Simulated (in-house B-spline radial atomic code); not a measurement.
The outermost shell (largest non-relativistic mean radius) with and without relativity; Dirac values are averaged over j. Computed with an all-electron radial atomic-structure program (B-spline basis): non-relativistic Hartree-Fock and Dirac-Hartree-Fock, averages of the configuration (point nuclei without relativity, finite nuclei with it).

For ions that NIST doesn't list, the configuration is carried over from the isoelectronic series.

```json
{"ion": "Ar3+", "configuration": "[Ne] 3s2 3p3", "outermost shell": "3p", "radius non-relativistic (bohr)": "1.4054", "radius Dirac (bohr)": "1.4042", "radius change (%)": "-0.085708", "level non-relativistic (eV)": "-57.135", "level Dirac (eV)": "-57.144", "spin-orbit splitting (eV)": "0.24799"}
{"ion": "Ba3+", "configuration": "[Kr] 4d10 5s2 5p5", "outermost shell": "5p", "radius non-relativistic (bohr)": "1.8654", "radius Dirac (bohr)": "1.8421", "radius change (%)": "-1.2483", "level non-relativistic (eV)": "-47.200", "level Dirac (eV)": "-47.589", "spin-orbit splitting (eV)": "2.4161"}
{"ion": "Os3+", "configuration": "[Xe] 4f14 5d5", "outermost shell": "5d", "radius non-relativistic (bohr)": "1.5757", "radius Dirac (bohr)": "1.6001", "radius change (%)": "1.5476", "level non-relativistic (eV)": "-42.185", "level Dirac (eV)": "-40.901", "spin-orbit splitting (eV)": "1.195"}
{"ion": "Rn3+", "configuration": "[Xe] 4f14 5d10 6s2 6p3", "outermost shell": "6p", "radius non-relativistic (bohr)": "2.2465", "radius Dirac (bohr)": "2.1667", "radius change (%)": "-3.5522", "level non-relativistic (eV)": "-38.352", "level Dirac (eV)": "-39.422", "spin-orbit splitting (eV)": "4.9909"}
{"ion": "Ra3+", "configuration": "[Xe] 4f14 5d10 6s2 6p5", "outermost shell": "6p", "radius non-relativistic (bohr)": "2.0679", "radius Dirac (bohr)": "1.994", "radius change (%)": "-3.5711", "level non-relativistic (eV)": "-43.129", "level Dirac (eV)": "-44.402", "spin-orbit splitting (eV)": "6.7238"}
{"ion": "Ts3+", "configuration": "[Rn] 5f14 6d10 7s2 7p2", "outermost shell": "7p", "radius non-relativistic (bohr)": "2.617", "radius Dirac (bohr)": "2.4158", "radius change (%)": "-7.6884", "level non-relativistic (eV)": "-32.758", "level Dirac (eV)": "-35.476", "spin-orbit splitting (eV)": "11.444"}
```

Timing: 12 timed runs behind this needed 0.04 to 1.9 s of wall time each (median 0.51 s), on one thread (processor not recorded).
